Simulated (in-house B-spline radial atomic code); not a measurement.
Settings and results of a run for Md³⁵⁺. Level of theory: Dirac-Hartree-Fock, average of the jj configuration, Fermi nucleus of rms radius 5.89206 fm; calculated with a B-spline radial code for spherical atoms.

In the input, a minus or plus after the letter marks the j = l - 1/2 or j = l + 1/2 subshell.

Command:
```bash
python run_scf.py task.json out
```
Settings (nuclear radius in fm, mass in u):
```
Z                101
configuration    1s2 2s2 2p6 3s2 3p6 3d10 4s2 4p6 4d10 4f14 5s2 5p-2 5p+2
hamiltonian      dirac
method           hf
spin_polarised   False
nucleus          fermi
rms_radius       5.89206
atomic_mass      258.09843
speed_of_light   137.035999084
```

Output (hartree, bohr):
```
 radial grid: 59 intervals, B-splines of order 8, outer radius 4.0616 bohr

 iter        energy (Eh)    residual
    1      -34979.333099    8.26e+00
    2      -35191.984856    2.93e+00
    3      -35221.277047    1.01e+00
    4      -35224.613742    3.35e-01
    5      -35224.950328    1.11e-01
    6      -35225.004314    2.47e-03
    7      -35225.004328    1.97e-04
    8      -35225.004328    1.32e-05
    9      -35225.004328    1.90e-07

 total energy                    -35225.00433
 kinetic                           45791.7314
 electron-nucleus                 -90565.8900
 electron-electron                  9549.1543

 first-order corrections (not in the total)
   Gaunt                            59.0218
   retardation                      -6.1137
   frequency dependence             -1.5725
   self-energy                      51.5616
   Uehling                         -15.0281
   Wichmann-Kroll                    0.8807
   recoil                            0.0406

 orbital      occ     eigenvalue          <r>       <r^2>       <1/r>       r_max    small
 1s1/2      2.000     -5431.9579    0.0118112  0.00019889     146.357     0.00678  1.59e-01
 2s1/2      2.000     -1093.5884    0.0486292   0.0028787     37.8824     0.04181  3.82e-02
 2p1/2      2.000     -1058.7543    0.0388214  0.00193887     37.8963     0.02896  3.85e-02
 2p3/2      4.000      -832.1095    0.0503153  0.00308989     25.4092      0.0391  3.11e-02
 3s1/2      2.000      -317.4637     0.127072   0.0186582     13.6324      0.1186  1.33e-02
 3p1/2      2.000      -301.5343     0.118713   0.0165949     13.5474      0.1092  1.33e-02
 3p3/2      4.000      -247.3820     0.139091   0.0225376     10.2386      0.1289  1.12e-02
 3d3/2      4.000      -222.9105     0.119417   0.0167417     10.1184     0.09848  1.10e-02
 3d5/2      6.000      -212.6421     0.125257   0.0182923     9.52169      0.1036  1.05e-02
 4s1/2      2.000      -115.3020     0.272446   0.0839039     5.87465      0.2622  5.06e-03
 4p1/2      2.000      -107.8500     0.269106   0.0825333     5.77176      0.2573  4.97e-03
 4p3/2      4.000       -92.6025     0.305685    0.106089     4.67029      0.2934  4.21e-03
 4d3/2      4.000       -80.9051     0.298156    0.102205     4.50133      0.2797  3.99e-03
 4d5/2      6.000       -78.1559     0.308366    0.109063     4.29456      0.2897  3.81e-03
 4f5/2      6.000       -62.9090     0.287874   0.0954286      4.0699        0.24  3.46e-03
 4f7/2      8.000       -62.1323     0.292605   0.0984114     3.99281      0.2442  3.39e-03
 5s1/2      2.000       -53.8718     0.522183    0.303889     2.86447      0.5165  2.04e-03
 5p1/2      2.000       -50.4823     0.530068    0.314239     2.78326      0.5229  1.97e-03
 5p3/2      2.000       -45.6512     0.584737    0.381789     2.39241      0.5818  1.73e-03
```


For the Dirac Hamiltonian the kinetic term is c α·p + (β - 1)c².

Run time: the calculation behind this took 0.88 s on one thread (processor not recorded).
